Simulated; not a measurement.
A set of 12 reactions (ligand exchange), with CCSD(T)/CBS values in kJ/mol:

| reaction | ΔE |
| --- | --- |
| `F[B-]1(Cl)OC(C(F)(F)F)=CC(C(F)(F)F)=[O+]1` + HCl → `FC(F)(F)C1=CC(C(F)(F)F)=[O+][B-](Cl)(Cl)O1` + H–F | 60.6 |
| `B[Si]1(O)CN1` + `[OH][AlH2]` → `O[Si]1([O][AlH2])CN1` + BH₃ | -146.5 |
| `[F][Ti]([F])([Cl])[Br]` + H₂S → `[F][Ti]([F])([SH])[Cl]` + HBr | 55.5 |
| `BOC(=C)[SiH3]` + `[OH][In]([F])[SH]` → `[F][In]([SH])[O][SiH3]` + `BOC=C` | -108.4 |
| `C=C(C)[SiH2]F` + `O[SiH2][SiH3]` → `F[SiH2]O[SiH2][SiH3]` + `C=CC` | -129.4 |
| `C[CH](C)[Sn][Cl]` + CH₃SH → `C[S][Sn][Cl]` + `CCC` | -138.3 |
| `N[CH](F)[SnH3]` + `O[SiH2][SiH3]` → `[SiH3][SiH2][O][SnH3]` + `NCF` | -80.6 |
| `F[SiH]([AlH2])S` + NH₃ → `N[SiH](F)S` + `[AlH3]` | -73.1 |
| `BC([SiH3])[SiH2]F` + `O[SiH2]N[SiH3]` → `[SiH3]N[SiH2]O[SiH3]` + `BC[SiH2]F` | -87.2 |
| `C[Se][Hf]([OH])([F])[F]` + H₂S → `[OH][Hf]([F])([F])[SH]` + `C[SeH]` | 4.8 |
| `[F][InH][SiH3]` + `C[S][Mg][OH]` → `C[S][Mg][O][SiH3]` + `[F][InH2]` | -87.4 |
| `C=C[SiH2]O[SiH3]` + CH₃OH → `CO[SiH2]O[SiH3]` + `C=C` | -107.4 |

Program: an electronic-structure code. Geometries: PBE0-D4/def2-TZVP. ΔE: electronic, gas phase. CCSD(T)/CBS is the MP2 limit (def2-TZVPP, def2-QZVPP) plus CCSD(T) − MP2 in def2-TZVPP, frozen cores. This one scheme is used for every species. DFT in def2-TZVPP. B3LYP here is the variant with VWN-RPA as its local correlation; programs differ in this. Elements past krypton have def2 core potentials. For Br, Hf, In, Mg, Se, Sn, Ti outer-core shells are correlated without core-valence functions, which leaves a few kJ/mol of doubt a bond. Scalar relativity is left out up to krypton. Each species was taken in one conformer, which may not be the lowest. Close contacts that the SMILES don't draw, and that count in the energies: S···Al 2.53 Å in `F[SiH]([AlH2])S`.

Q: Give the mean, mean absolute and largest difference (level minus CCSD(T)/CBS, kJ/mol) for: r2SCAN-D4, PBE0-D4, B3LYP-D4, ωB97X-V, ωB97M-V, B2PLYP, PBE, PBE0, MP2/def2-TZVPP, CCSD/def2-TZVPP, HF/def2-QZVPP, SCS-MP2/def2-QZVPP, HF/CBS(def2), CCSD/CBS(def2). (Best estimate.)

A: the program gave:
```csv
level,mean,mean absolute,largest
r2SCAN-D4,2.8,5.8,-13.1
PBE0-D4,6.8,9.1,18.3
B3LYP-D4,-0.4,3.5,-9.7
ωB97X-V,0.5,2.2,7.6
ωB97M-V,1.0,2.4,7.8
B2PLYP,-2.3,4.4,10.2
PBE,11.7,15.7,37.9
PBE0,6.6,9.7,20.4
MP2/def2-TZVPP,-1.4,2.8,-7.2
CCSD/def2-TZVPP,-1.5,4.5,10.8
HF/def2-QZVPP,-17.4,23.8,-40.9
SCS-MP2/def2-QZVPP,-4.9,5.4,-12.4
HF/CBS(def2),-17.6,24.0,-41.1
CCSD/CBS(def2),-2.1,3.2,-6.6
```

The largest T1 diagnostic in the set is 0.025, for `[F][Ti]([F])([SH])[Cl]` (customary mark 0.02).

CCSD(T)/CBS is a level of theory with its own doubt, and the functionals carry their triple-zeta basis error, so these figures describe this set and don't rank the functionals.

Wall-clock times of runs on species here (2 to 17 atoms): PBE0-D4/def2-TZVPP single point (46 runs), 0.15 to 7.5 s each on 2 to 11 threads, plus one NVIDIA H100 GPU for 4 of the runs; wB97X-V/def2-TZVPP single point (46 runs), 0.4 to 16 s each on 2 to 11 threads, plus one NVIDIA H100 GPU for 4 of the runs; MP2/def2-QZVPP single point (32 runs), 4.2 to 43 s each on 2 to 11 threads, plus one NVIDIA H100 GPU for 5 of the runs; CCSD(T)/def2-TZVPP single point (46 runs), 0.25 s to 7.3 min each on 2 to 11 threads, plus one NVIDIA H100 GPU for 8 of the runs. They ran on various AMD EPYC, Arm Neoverse and Intel Xeon processors (where recorded). Some hosts and some GPUs were shared, so the times are rough. The program was a development build.
